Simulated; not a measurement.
Ideal-gas functions of CH3FOSi, SMILES `O=C[SiH2]F` at 800 K and 1 bar, from a frequency run at PBE0-D4/def2-TZVP.

Molar mass 78.12 g/mol, point group Cs (symmetry number 1), electronic degeneracy 1, moments of inertia 24.155, 161.039, 179.143 u Å². Harmonic wavenumbers (cm⁻¹, unscaled): 70, 146, 328, 485, 709, 715, 856, 905, 907, 948, 1383, 1776, 2250, 2263, 2855.

Use S(trans) = R[1.5 ln M + 2.5 ln T − 1.1517]; rotational temperatures θ = 24.2544 K / I; S(rot) = R[ln(√π/σ · √(T³/θAθBθC)) + 1.5]; for each mode x = 1.438777 ν̃/T, S = R[x/(eˣ − 1) − ln(1 − e⁻ˣ)] and H = RT x/(eˣ − 1); 1 cm⁻¹ = 0.0119627 kJ/mol; R = 8.31446 J/(mol·K).

Question: By hand: the entropy, in J/(mol·K).

Answer: Translation 183.7. Rotation: θ = 1.0041, 0.1506, 0.1354 K, giving 116.8. Vibration, mode by mode: 25.55, 19.46, 12.82, 9.71, 6.84, 6.77, 5.50, 5.13, 5.11, 4.82, 2.60, 1.48, 0.75, 0.73, 0.30, in all 107.6. Electronic 0.0. Sum 408.1 J/(mol·K).

Question: By hand: H − E and G − E in kJ/mol, counted from the electronic energy.

Answer: Zero-point energy ½ × 16596 × 0.0119627 = 99.3; thermal vibration 41.8; translation, rotation and pV give 4 RT = 26.6. H − E = 167.7 kJ/mol, and G − E = 167.7 − 800 × 408.1/1000 = -158.8 kJ/mol.

Vibration gives 26 % of the entropy, 45.0 J/(mol·K) of it from the modes under 150 cm⁻¹: soft modes count most, and the harmonic formula is weakest for them. The sum counts one conformer and one mirror image; others add a mixing term.

Wall times of runs on this molecule (7 atoms): PBE0-D4/def2-TZVP relaxation, 19 s; PBE0-D4/def2-TZVP vibrational analysis, 62 s. They ran on 2 threads of AMD EPYC 7B13. The hosts were shared, so the times are rough. The program was a development build.
